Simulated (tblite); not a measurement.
H₅O₇Si₂, charge -1, singlet, at the geometry of the source list (a state made from the parent by changing its charge); tblite with GFN1-xTB with ALPB(water).

The tblite input:
```
$ tblite run mol.xyz --method gfn1 --charge -1 --spin 0 --alpb water --json tblite.json --no-restart

# file mol.xyz
14

O     -1.22290000     0.87250000     1.46160000
Si    -1.36670000    -0.31270000     0.48050000
O     -2.57040000    -0.23750000    -0.67540000
O     -1.63350000    -1.79030000     1.16750000
O      0.01350000    -0.54220000    -0.46130000
Si     1.35180000     0.32280000    -0.29640000
O      1.13710000     1.52070000     0.76760000
O      2.61180000    -0.66620000     0.07660000
O      1.85180000     0.93060000    -1.74200000
H     -2.45290000     0.48340000    -1.28590000
H     -1.85470000    -2.45590000     0.52360000
H      0.22360000     1.40400000     1.18110000
H      2.38490000    -1.33880000     0.70980000
H      1.52630000     1.80970000    -1.90720000
```

It wrote (shortened):

```
xTB calculator
 | screened Coulomb repulsion
 | Coulomb electrostatics
 |  * isotropic Klopman-Ohno-Mataga-Nishimoto electrostatics
 |  * onsite third-order electrostatics
 | DFT-D3(BJ) dispersion correction
 | Interactions (3)
 | [1] alpb/gbsa reaction field model
 | [2] cds contribution to solvation
 | [3] empirical free energy shift and standard state/solvent correction

halogen bonding energy    0.0000000000000E+00 Eh
repulsion energy          2.2795343805870E-01 Eh
dispersion energy        -5.9528344298726E-03 Eh
interaction energy        5.3423179329238E-03 Eh
number of electrons       5.6000000000000E+01 e
integral cutoff           2.8146159136829E+01 bohr

------------------------------------------------------------
  cycle        total energy    energy error   density error
------------------------------------------------------------
      1     -39.27363490665  -3.9500978E+01   8.4745537E-01
      2     -40.09783451140  -8.2419960E-01   4.2200106E-01
      3     -40.09163701666   6.1974947E-03   2.0032823E-01
      4     -40.13898509253  -4.7348076E-02   7.1367054E-02
      5     -40.13480615464   4.1789379E-03   6.1092009E-02
      6     -40.15880725209  -2.4001097E-02   7.4325465E-03
      7     -40.15911013788  -3.0288578E-04   2.2383115E-03
      8     -40.15913403377  -2.3895897E-05   9.9662934E-04
      9     -40.15913933140  -5.2976272E-06   1.2440439E-04
     10     -40.15913941088  -7.9481808E-08   3.1646861E-05
     11     -40.15913941713  -6.2532450E-09   6.9716197E-06
------------------------------------------------------------

electronic energy        -4.0386482338697E+01 Eh
total energy             -4.0159139417135E+01 Eh

Post processing:
 | Mayer-Wiberg bond orders

[Info] JSON dump of results written to 'tblite.json'
```
